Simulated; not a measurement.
```yaml
crystal:
  periodic: [false, false, false]
  atoms:
    - {symbol: Co, position_ang: [0.000932, -0.000936, -0.000504]}
    - {symbol: C, position_ang: [-0.000985, -0.010145, 1.758416]}
    - {symbol: O, position_ang: [-0.002991, -0.014722, 2.926323]}
    - {symbol: C, position_ang: [1.660000, -0.006923, -0.585265]}
    - {symbol: O, position_ang: [2.761612, -0.010561, -0.973168]}
    - {symbol: C, position_ang: [-0.820557, 1.443521, -0.577040]}
    - {symbol: O, position_ang: [-1.366964, 2.402623, -0.958605]}
    - {symbol: C, position_ang: [-0.836903, -1.428009, -0.596955]}
    - {symbol: O, position_ang: [-1.394143, -2.374849, -0.993201]}
basis:
  gaussian: {orbitals: def2-TZVPD, initial_orbitals: start.molden}
magnetization: {spin_polarized: true, initial_magnetization: 1}
hamiltonian: {xc: {name: CAM-B3LYP}, dispersion: d4}
scf: {omitted_lower_state_checks: [starts]}
output: {orbitals: {seedname: orbitals}}
```

The file start.molden holds the orbitals of an earlier run on this structure, at another level or in another basis.

```sh
$ dft run in.yaml --threads 4 --pin off --events-out ev --progress --plain --max-ram 4787MiB
```

**Question.** Does this run fit into the memory that it is given?

**Answer.** No. It has 356 basis functions, and the program plans for 5.42 GiB where 4.67 GiB are given.

Run time: the CAM-B3LYP-D4/def2-TZVPD single point behind this (9 atoms in its input) lasted 5.5 s of wall time on 4 threads of Arm Neoverse V1. The host was shared, so the time is rough. The program was a development build.
